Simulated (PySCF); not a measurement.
B(H)3(PH3) cation (BH6P), SMILES B.P (of its parts, which are bonded in the computed structure), charge +1, multiplicity 2. The structure is a stationary point at r2SCAN-D4/def2-TZVP. The spin state was assumed, not searched. The isomer is the one that the SMILES or the coordinates give; other isomers of the formula were not compared.

Method: r2SCAN-D4/def2-TZVP run with PySCF 2.14.0.

Harmonic wavenumbers (cm⁻¹): 119, 439, 445, 598, 662, 696, 752, 981, 1024, 1078, 1097, 1384, 2097, 2287, 2485, 2505, 2522, 2765. Rotational constants (GHz): 58.53, 10.73, 10.16; symmetry number 1.

Task: Work out the zero-point energy and the ideal-gas rigid-rotor harmonic-oscillator thermochemistry at 298.15 K and 1 atm.

Result: ZPE = ½ Σ hcν = ½ × 23938 cm⁻¹ = 34.22 kcal/mol. H − E(el) = 37.76 kcal/mol. Entropy in cal/(mol K): translation 37.52, rotation 21.45, vibration 6.45, spin 1.38, total 66.80. G − E(el) = 17.85 kcal/mol. Cp = 17.61 cal/(mol K). Modes under 150 cm⁻¹ make the vibrational entropy uncertain.
